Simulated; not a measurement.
Program: an electronic-structure code. Geometries: PBE0-D4/def2-TZVP. ΔE: electronic, gas phase. CBS: MP2 limit from def2 TZ/QZ plus the TZ coupled-cluster correction, frozen cores. This one scheme is used for every species. Functionals use def2-TZVPP. HSE06 is defined as in plane-wave codes. Each species was taken in one conformer, which may not be the lowest.

Consider the cleavage of the Si–Al bond: `[CH3][AlH][SiH2]Cl` + `N[Si](F)(F)Cl` → `F[Si](F)(Cl)N[SiH2]Cl` + `[CH3][AlH2]`.

**Question.** Is it downhill or uphill in electronic energy at CCSD(T)/CBS, and by how much? (Best estimate.)

**Answer.** The calculation gave: Downhill: ΔE = -62.1 kJ/mol.

**Question.** What do these levels give: revPBE-D4, PBE0-D4, revPBE, r2SCAN, HSE06, LC-ωPBE? (Best estimate.)

**Answer.** The calculation gave: revPBE-D4 -48.3, PBE0-D4 -48.5, revPBE -35.7, r2SCAN -55.7, HSE06 -44.4, LC-ωPBE -53.8 kJ/mol.

Largest T1 diagnostic among the species: 0.011.

Leaving LDA and LC-ωPBE aside and taking each functional with its dispersion term where it has one, the values, not all of them listed here, spread over 26.8 kJ/mol, from B97M-V to PBE-D4. LDA lies −7.3 kJ/mol from PBE without D4. At CCSD(T), def2-SVP lies −5.3 kJ/mol from the extrapolated value and def2-TZVPP −1.0 kJ/mol. From PBE to PBE0 (25 % exact exchange), in def2-TZVPP and without D4, ΔE moves by −6.2 kJ/mol.

Wall times of runs on species here (7 to 10 atoms): PBE-D4/def2-TZVPP single point (4 runs), 1.3 to 7 s each on 2 to 3 threads, plus one NVIDIA H100 GPU for one of the runs; PBE0-D4/def2-TZVP vibrational analysis (3 runs), 36 s to 5.8 min each on 2 to 3 threads, plus one NVIDIA H100 GPU for one of the runs. The processor was AMD EPYC (where recorded). Some hosts and some GPUs were shared, so the times are rough. The program was a development build.
